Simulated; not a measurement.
Reaction (substitution at a C–O bond): `CC(C)O[Si]Cl` + `CN[SiH2]Cl` → `CC(C)N(C)[SiH2]Cl` + `O[Si]Cl`

Isolated molecules relaxed with PBE0-D4/def2-TZVP; ΔE leaves out vibrations. CBS: MP2 limit from def2 TZ/QZ plus the TZ coupled-cluster correction, frozen cores. This one scheme is used for every species. Functionals use def2-TZVPP. B3LYP here is the variant with VWN-RPA as its local correlation; programs differ in this. Each species was taken in one conformer, which may not be the lowest.

CCSD(T)/CBS gives -2.0 kcal/mol.

(1) Another level gave -0.1 kcal/mol. Which?
A. B3LYP/def2-TZVPP
B. r2SCAN/def2-TZVPP
C. RPA@PBE/def2-TZVPP
D. MP2/def2-TZVPP

Largest T1 diagnostic among the species: 0.014.

Results:

(1) B. r2SCAN -0.1, RPA@PBE/def2-TZVPP -1.7, MP2/def2-TZVPP -3.1, B3LYP 1.8 kcal/mol.

The D4 term adds −2.1 kcal/mol with B3LYP and −1.2 kcal/mol with PBE0; it sums over pairs of atoms, weighted by their polarisabilities, and B3LYP, whose exchange is more repulsive, gets the larger term. In def2-TZVPP, CCSD(T) changes the Hartree–Fock value by −5.2 kcal/mol (the triples alone add −0.5 kcal/mol) and MP2 changes it by −6.2 kcal/mol.

CCSD(T)/CBS has its own doubt, a few kJ/mol and more with outer-core shells, so smaller differences from it don't rank the levels.

Wall-clock times of runs on species here (4 to 19 atoms): PBE0-D4/def2-TZVPP single point (4 runs), 1.1 to 4.7 s each on 2 to 4 threads, plus one NVIDIA H100 GPU for one of the runs; PBE0-D4/def2-TZVP vibrational analysis (3 runs), 26 s to 4.5 min each on 2 to 4 threads. The processor was Arm Neoverse V2 (where recorded). Some hosts and some GPUs were shared with other jobs. The program was a development build.
